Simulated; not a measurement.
Isolated molecules relaxed with PBE0-D4/def2-TZVP; ΔE leaves out vibrations. CCSD(T)/CBS is the MP2 limit (def2-TZVPP, def2-QZVPP) plus CCSD(T) − MP2 in def2-TZVPP, frozen cores. This one scheme is used for every species. Functionals use def2-TZVPP. HSE06 is defined as in plane-wave codes. For Se outer-core shells are correlated without core-valence functions, which leaves a few kJ/mol of doubt a bond. Scalar relativity is left out up to krypton. Each species was taken in one conformer, which may not be the lowest.

Reaction (formal exchange of groups at the Al–Si bond): `[CH3][AlH][SiH2][SeH]` + `C=O` → `[CH3][AlH][CH]=O` + `[SiH3][SeH]`

(1) Is it downhill or uphill in electronic energy at CCSD(T)/CBS, and by how much? (An estimate is asked.)

(2) What do these levels give: r2SCAN-D4, B97M-V, BHLYP-D4, CAM-B3LYP-D4, PBE-QIDH, BLYP, r2SCANh, HSE06, HF/def2-SVP, MP2/def2-SVP, CCSD/def2-SVP, HF/CBS(def2)? (An estimate is asked.)

(3) What do rigid-rotor, harmonic-oscillator terms from PBE0-D4/def2-TZVP frequencies (298.15 K, 1 bar) make of the CCSD(T)/CBS value? (An estimate is asked.)

Largest T1 diagnostic among the species: 0.015.

Answers

(1) The program gave: Uphill: ΔE = +26.3 kJ/mol.

(2) Computed: r2SCAN-D4 28.8, B97M-V 27.5, BHLYP-D4 26.1, CAM-B3LYP-D4 20.4, PBE-QIDH 31.8, BLYP 18.8, r2SCANh 28.8, HSE06 34.1, HF/def2-SVP 23.5, MP2/def2-SVP 25.5, CCSD/def2-SVP 27.9, HF/CBS(def2) 20.1 kJ/mol.

(3) The calculation gave: ΔZPE = -5.4 kJ/mol, ΔH = +19.2 kJ/mol, ΔS = 3 J/(mol·K), ΔG = +18.3 kJ/mol. Modes under 50 cm⁻¹ make the entropy rough.

Leaving LDA and LC-ωPBE aside and taking each functional with its dispersion term where it has one, the values, not all of them listed here, spread over 17.5 kJ/mol, from ωB97M-V to HSE06-D4. The D4 term adds +3.5 kJ/mol with B3LYP and +2.1 kJ/mol with PBE0; it sums over pairs of atoms, weighted by their polarisabilities, and B3LYP, whose exchange is more repulsive, gets the larger term. In def2-TZVPP, CCSD(T) changes the Hartree–Fock value by +6.2 kJ/mol (the triples alone add +0.5 kJ/mol) and MP2 changes it by +3.4 kJ/mol.

B3LYP here is the variant with VWN-RPA as its local correlation; programs differ in this.

Wall times of runs on species here (4 to 11 atoms): HSE06-D4/def2-TZVPP single point, 0.45 s on 2 threads; PBE0-D4/def2-TZVPP single point (4 runs), 0.35 to 3.8 s each on 2 to 4 threads; B3LYP-D4/def2-TZVPP single point (4 runs), 0.5 to 6 s each on 2 to 4 threads; B97M-V/def2-TZVPP single point (4 runs), 1.1 to 11 s each on 2 to 4 threads; MP2/def2-QZVPP single point (3 runs), 7.5 to 25 s each on 2 to 4 threads; PBE0-D4/def2-TZVP vibrational analysis (4 runs), 4 s to 2.5 min each on 2 to 4 threads. The processor was Arm Neoverse V1 (where recorded). Some hosts were shared with other jobs. The program was a development build.
